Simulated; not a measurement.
A set of 12 reactions (atomization), with CCSD(T)/CBS values in kJ/mol:

```csv
reaction,ΔE
`C[SiH](F)BS` → B• + C• + F• + 6 H• + S• + Si•,3958.8
`OC1(F)[SiH2][Se]1` → C• + F• + 3 H• + O• + Se• + Si•,2727.8
`C=C1O[Si]1(C)S` → 3 C• + 6 H• + O• + S• + Si•,4729.2
`CCCCCCCO` → 7 C• + 16 H• + O•,9546.4
`Br[Si]1(I)C=N1` → Br• + C• + H• + I• + N• + Si•,2047.6
`[SiH3]SCS` → C• + 6 H• + 2 S• + Si•,3164.3
`[SiH3]C#CC=S` → 3 C• + 4 H• + S• + Si•,3485.9
`CO[CH2][AlH][GaH2]` → Al• + 2 C• + Ga• + 8 H• + O•,4153.2
`C=C(C)CC(C)(C)C` → 8 C• + 16 H•,9777.4
`[F][SbH]`• → F• + H• + Sb•,674.5
`CC([SiH3])CO` → 3 C• + 10 H• + O• + Si•,5495.5
`[OH][Al]([F])[ZnH]` → Al• + F• + 2 H• + O• + Zn (atom),1847.4
```

Gas-phase electronic energies from the program, PBE0-D4/def2-TZVP geometries. CBS: MP2 limit from def2 TZ/QZ plus the TZ coupled-cluster correction, frozen cores. This one scheme is used for every species, atoms too. DFT in def2-TZVPP. B3LYP here is the variant with VWN-RPA as its local correlation; programs differ in this. Open shells (•) are unrestricted, without spin–orbit coupling. Spin–orbit coupling would lower the free atoms: a little for Al, B, C, F, O, S, Si; clearly for Br, Ga, Se; strongly for I. Elements past krypton have def2 core potentials. Bonds to Br, Ga, I, Sb, Se, Zn are less sure, by a few kJ/mol each and by 10 to 20 or more in all where they break to atoms, as the def2 sets lack core-valence functions. Scalar relativity is left out up to krypton. One conformer a species, not always the lowest. Close contacts that the SMILES don't draw, and that count in the energies: Ga···O 2.22 Å in `CO[CH2][AlH][GaH2]`.

Question: Give the mean, mean absolute and largest difference (level minus CCSD(T)/CBS, kJ/mol) for: PBE0-D4, B3LYP-D4, ωB97X-V, ωB97M-V, B2PLYP, B3LYP, HF/def2-TZVPP, CCSD/def2-TZVPP, CCSD(T)/def2-TZVPP, HF/def2-QZVPP, MP2/def2-QZVPP, SCS-MP2/def2-QZVPP, HF/CBS(def2), MP2/CBS(def2). (An estimate is asked.)

Answer: Computed: 
| level | mean | mean absolute | largest |
| --- | --- | --- | --- |
| PBE0-D4 | 8.9 | 26.7 | 79.7 |
| B3LYP-D4 | -10.4 | 15.9 | -43.6 |
| ωB97X-V | 10.2 | 10.5 | 21.8 |
| ωB97M-V | 7.7 | 13.9 | 27.1 |
| B2PLYP | -55.0 | 55.0 | -97.8 |
| B3LYP | -53.5 | 54.4 | -81.0 |
| HF/def2-TZVPP | -1170.6 | 1170.6 | -2383.6 |
| CCSD/def2-TZVPP | -178.3 | 178.3 | -316.8 |
| CCSD(T)/def2-TZVPP | -111.5 | 111.5 | -202.0 |
| HF/def2-QZVPP | -1164.6 | 1164.6 | -2376.2 |
| MP2/def2-QZVPP | 20.8 | 30.4 | 61.4 |
| SCS-MP2/def2-QZVPP | 4.9 | 10.0 | 27.2 |
| HF/CBS(def2) | -1163.6 | 1163.6 | -2374.9 |
| MP2/CBS(def2) | 66.3 | 66.5 | 106.2 |

The largest T1 diagnostic in the set is 0.018, for Al• (customary mark 0.045).

CCSD(T)/CBS is a level of theory with its own doubt, and the functionals carry their triple-zeta basis error, so these figures describe this set and don't rank the functionals.

Wall-clock times of runs on species here (3 to 24 atoms): PBE0-D4/def2-TZVPP single point (12 runs), 0.86 to 9 s each on 2 to 4 threads, plus one NVIDIA H100 GPU for 3 of the runs; B97M-V/def2-TZVPP single point (10 runs), 2.4 to 16 s each on 2 to 4 threads, plus one NVIDIA H100 GPU for 3 of the runs; MP2/def2-QZVPP single point (11 runs), 2.1 to 39 s each on 2 to 4 threads, plus one NVIDIA H100 GPU for 3 of the runs; PBE0-D4/def2-TZVP vibrational analysis (8 runs), 9.1 s to 3.5 min each on 2 to 4 threads, plus one NVIDIA H100 GPU for one of the runs. They ran on various AMD EPYC, Arm Neoverse and Intel Xeon processors (where recorded). Some hosts and some GPUs were shared, and the program was a development build.
